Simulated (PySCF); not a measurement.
Al(F)(Me)2(OH2) (C₂H₈AlFO), SMILES O.[CH3][Al]([CH3])[F] (of its parts, which are bonded in the computed structure), neutral, multiplicity 1.

Geometry optimised at B3LYP-D3(BJ)/def2-SVP. The structure was generated by enumeration; whether it is a known compound was not checked.

All values below come from C-PCM-PBE0/def2-SVP (PySCF).

The values are the electrostatic part of the solvation free energy, E(continuum) − E(gas) at the gas-phase geometry, in a cavity of scaled van der Waals radii (PySCF's table); cavitation and dispersion terms are not included. A continuum can't describe solvent molecules that bind to the metal. In vacuum the orbital gap is 7.47 eV. The dipole moment in vacuum is 3.77 D.

```tsv
solvent	ε	ΔG(elec) (kcal/mol)	dipole (D)	gap (eV)
water	78.36	-11.2	4.48	8.30
benzene	2.27	-6.1	4.14	8.00
cyclohexanone	15.62	-10.6	4.44	8.28
```
